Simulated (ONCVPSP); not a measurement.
# Logarithmic derivatives: As, ONCV

arsenic, optimised norm-conserving Vanderbilt (ONCV), made with ONCVPSP 4.0.1 (revPBE, scalar-relativistic). Core [Ar] 3d10, reference 4s1.75 4p3.25. Waves: 4s: rc 1.35 bohr, ncon 4, nbas 8, qcut 3.8 1/bohr, 2 projectors, debl 2.1 Ha; 4p: rc 1.70 bohr, ncon 5, nbas 8, qcut 4 1/bohr, 1 projector; d scattering state at 0.28 Ha: rc 1.60 bohr, ncon 4, nbas 8, qcut 7 1/bohr, 1 projector. Local part: polynomial inside 0.90 bohr (lpopt 3, dvloc0 0 Ha). Core correction: none.

The phase is arctan(r·R′/R) of the radial function R(r), unwrapped; energies in Ha, scanned from -2 to 5 Ha. A pole is an energy at which the radial function vanishes at the test radius. The pseudo phase is shifted by a multiple of π to meet the all-electron one at the reference energy, and phase errors are pseudo minus all-electron; the curves can meet again beyond the range given. Levels narrower than the energy grid can be missing from the lists of poles.

```json
{"channel": "s", "radius (bohr)": "1.37", "reference energy (Ha)": "-0.54", "poles, all-electron": "none", "poles, pseudo": "1.20", "unbroken range about the reference energy with phases within 0.05 rad": "below 1.2", "phase error 1 Ha above the reference energy (rad)": "-0.002"}
{"channel": "p", "radius (bohr)": "1.72", "reference energy (Ha)": "-0.20", "poles, all-electron": "2.73", "poles, pseudo": "1.40, 4.00", "unbroken range about the reference energy with phases within 0.05 rad": "below 0.9", "phase error 1 Ha above the reference energy (rad)": "-0.043"}
{"channel": "d", "radius (bohr)": "1.62", "reference energy (Ha)": "0.28", "poles, all-electron": "-1.38, 4.89", "poles, pseudo": "2.13", "unbroken range about the reference energy with phases within 0.05 rad": "-0.4 to 0.6", "phase error 1 Ha above the reference energy (rad)": "-0.498"}
```

Note: no bound ghost flagged; GHOST(+) flagged for s at 32.8 eV.

Phases in the d channel:

```csv
E (Ha),all-electron,pseudo
-1.98,0.893,-1.900
-1.62,-0.710,-1.926
-1.26,-1.698,-1.959
-0.90,-1.878,-2.003
-0.54,-1.997,-2.063
-0.18,-2.126,-2.153
0.18,-2.302,-2.304
0.54,-2.579,-2.603
0.90,-3.012,-3.243
1.26,-3.531,-4.024
1.62,-3.935,-4.442
1.98,-4.184,-4.652
2.34,-4.339,-4.787
2.70,-4.441,-4.894
3.06,-4.513,-4.998
3.42,-4.568,-5.117
3.78,-4.612,-5.273
4.14,-4.649,-5.504
4.50,-4.681,-5.861
4.86,-4.710,-6.346
```

Timing: the ONCVPSP run behind this needed 3.2 s of wall time on one thread (processor not recorded).
